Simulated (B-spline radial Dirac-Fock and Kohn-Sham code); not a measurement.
**Dipole and non-dipole photoemission parameters of Mc 5d3/2**

System: neutral moscovium in the configuration 1s2 2s2 2p6 3s2 3p6 3d10 4s2 4p6 4d10 4f14 5s2 5p6 5d10 5f14 6s2 6p6 6d10 7s2 7p3 (predicted ground configuration); threshold 364.8 eV (orbital energy of the model). Calculated with a radial finite-basis atomic code, using Dirac-Hartree-Slater photoionisation with a Latter tail; cross sections with all multipoles, angular parameters from the dipole term and its interference with E2.

Input file task.json (cfg lists n, l and occupation; rrms is the nuclear radius in fm):

```json
{"items": [{
  "Z": 115,
  "q": 0,
  "cfg": [[1, 0, 2], [2, 0, 2], [2, 1, 6], [3, 0, 2], [3, 1, 6], [3, 2, 10], [4, 0, 2], [4, 1, 6], [4, 2, 10], [4, 3, 14], [5, 0, 2], [5, 1, 6], [5, 2, 10], [5, 3, 14], [6, 0, 2], [6, 1, 6], [6, 2, 10], [7, 0, 2], [7, 1, 3]],
  "A": 290,
  "rrms": 6.1036,
  "do": "xps",
  "hv": [50.3, 59.6, 63.4, 77.7, 87.3, 89.0, 98.4, 128.0, 150, 200, 279.0, 380.0, 483.0, 600, 626.0, 631.0, 1253.6, 1350.0, 1420.0, 1700.0, 2000, 3020.0, 3240.0, 5414.7, 5990.0, 6000, 6630.0, 15000]
}]}
```

Command: `python xray2_run.py task.json out`

For linearly polarised light dσ/dΩ = σ/(4π) [1 + β P₂(cos θ) + (δ + γ cos²θ) sin θ cos φ], with θ from the polarisation vector and φ the angle between the beam and the projection of the electron momentum on the plane normal to the polarisation.

```tsv
hν (eV)	σ (kb)	β	γ	δ
380	164	-0.784	0.012	0.008
483	92.3	-0.359	-0.329	0.086
600	?	?	?	?
626	87.4	-0.995	-0.101	0.049
631	87.6	-0.992	-0.113	0.054
1253.6	71.9	0.089	0.184	0.094
1350	67.4	0.190	0.216	0.078
1420	64.2	0.254	0.230	0.068
1700	52.9	0.463	0.240	0.035
2000	43.0	0.627	0.205	0.014
3020	22.7	0.952	0.040	-0.002
3240	20.1	0.997	0.014	0.000
5414.7	7.38	1.255	-0.020	0.038
5990	5.93	1.292	0.017	0.048
6000	5.91	1.293	0.018	0.049
6630	4.73	1.327	0.070	0.059
15000	0.609	1.475	1.115	0.153
```

**Question.** Give the values at 600 eV.

**Answer.** σ = 86.8 kb, β = -0.997, γ = -0.033, δ = 0.020.
